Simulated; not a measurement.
Reactions of CH3BFN, SMILES `C=NBF`.

Isolated molecules relaxed with PBE0-D4/def2-TZVP; ΔE leaves out vibrations. CBS: MP2 limit from def2 TZ/QZ plus the TZ coupled-cluster correction, frozen cores. This one scheme is used for every species. DFT in def2-TZVPP. For Se outer-core shells are correlated without core-valence functions, which leaves a few kJ/mol of doubt a bond. Scalar relativity is left out up to krypton. Each species was taken in one conformer, which may not be the lowest. Close contacts that the SMILES don't draw, and that count in the energies: F···Al 2.04 Å in `[OH][AlH][S]BF`.

| reaction | CCSD(T)/CBS(def2) (kcal/mol) |
| --- | --- |
| `C=NBF` + `[NH2][AlH2]` → `C=N[BH][AlH][NH2]` + H–F | 29.5 |
| `C=NBF` + H₂Se → `C=NB[SeH]` + H–F | 12.6 |
| `C=NBF` + trimethylsilanol → `C[Si](C)(C)OBF` + `C=N` | -17.4 |
| `C=NBF` + `B[SiH2]O` → `B[SiH2]OBF` + `C=N` | -16.2 |
| `C=NBF` + trichlorosilane → `FB[Si](Cl)(Cl)Cl` + `C=N` | ? |
| `C=NBF` + `[OH][AlH][SH]` → `[OH][AlH][S]BF` + `C=N` | ? |
| `C=NBF` → `FB1CN1` | ? |
| `C=NBF` + H₂O → `OBF` + `C=N` | -14.9 |
| `C=NBF` + CH₄ → `C=NBC` + H–F | 28.1 |
| `C=NBF` + H₂ → `BN=C` + H–F | 21.8 |

**Question.** Fill in the missing values. (Best estimate.)

**Answer.** The program gave: `C=NBF` + trichlorosilane → `FB[Si](Cl)(Cl)Cl` + `C=N`: +26.9 kcal/mol; `C=NBF` + `[OH][AlH][SH]` → `[OH][AlH][S]BF` + `C=N`: -1.7 kcal/mol; `C=NBF` → `FB1CN1`: +14.5 kcal/mol.

Largest T1 diagnostic: 0.017, for `C=N[BH][AlH][NH2]`.

Wall times of runs on species here (2 to 17 atoms): PBE0-D4/def2-TZVPP single point (22 runs), 0.05 to 9 s each on 2 to 4 threads, plus one NVIDIA H100 GPU for one of the runs; PBE0-D4/def2-TZVP vibrational analysis (21 runs), 0.15 s to 2.9 min each on 2 to 4 threads, plus one NVIDIA H100 GPU for one of the runs. They ran on various AMD EPYC, Arm Neoverse and Intel Xeon processors (where recorded). Some hosts and some GPUs were shared with other jobs. The program was a development build.
